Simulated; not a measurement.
Geometry (Å), basis def2-TZVPD:
```xyz
1

Nb     0.00000     0.00000     0.00000
```

Output of a run of the program:

```
Functional definition: PBE0
integrals: 0.01 GiB planned
362 factors; their error is unknown
mean field: 0.11 GiB planned
mean field evaluation 1: about -1545.2525 eV, gradient 8.0e0 eV
mean field evaluation 2: about -1526.2867 eV, gradient 3.8e1 eV
mean field evaluation 4: about -1545.7187 eV, gradient 7.4e-1 eV
mean field evaluation 8: about -1545.7454 eV, gradient 1.8e-2 eV
mean field evaluation 16: about -1545.7729 eV, gradient 1.0e0 eV
mean field evaluation 32: about -1545.7902 eV, gradient 1.4e0 eV
mean field evaluation 64: about -1545.8182 eV, gradient 1.5e-4 eV
mean field evaluation 96: about -1545.7473 eV, gradient 9.8e-3 eV
mean field evaluation 128: about -1545.7454 eV, gradient 2.6e-6 eV
mean field evaluation 160: about -1545.8247 eV, gradient 7.9e-5 eV
mean field evaluation 192: about -1545.8181 eV, gradient 1.2e-1 eV
mean field evaluation 224: about -1545.7619 eV, gradient 5.4e-1 eV
mean field evaluation 256: about -1545.8176 eV, gradient 5.0e-1 eV
mean field evaluation 288: about -1545.8180 eV, gradient 4.3e-2 eV
mean field evaluation 320: about -1541.9376 eV, gradient 1.5e1 eV
mean field evaluation 352: about -1543.5782 eV, gradient 1.7e0 eV
mean field evaluation 384: about -1545.8193 eV, gradient 2.2e-1 eV
mean field evaluation 416: about -1545.6937 eV, gradient 1.4e-5 eV
mean field evaluation 448: about -1545.7434 eV, gradient 6.3e-1 eV
mean field evaluation 480: about -1540.1828 eV, gradient 3.1e1 eV
mean field evaluation 512: about -1545.7454 eV, gradient 5.0e-5 eV
mean field -1545.82471957 eV, -56.8080106468 hartree, gradient 4.0e-6 eV, S^2 12.000975; 28 other end points of the search recorded, 0 dependent functions left out
reference -1545.82474000 eV, -56.8080113972 hartree; 10, 4 occupied and 30, 36 virtual orbitals, 362 factors
Total energy: -1545.82474000 eV, -56.8080113972 hartree
```

**Question.** Write an input that produces this run.

**Answer.** This is not unique; one that fits is 
Input:
```yaml
crystal:
  periodic: [false, false, false]
  atoms:
    - {symbol: Nb, position_ang: [0.00000000, 0.00000000, 0.00000000]}
basis:
  gaussian:
    orbitals: def2-TZVPD
hamiltonian:
  xc: {name: PBE0}
total_charge: -1
magnetization: {spin_polarized: true, initial_magnetization: 6}
scf: {lower_state_search: full}
```
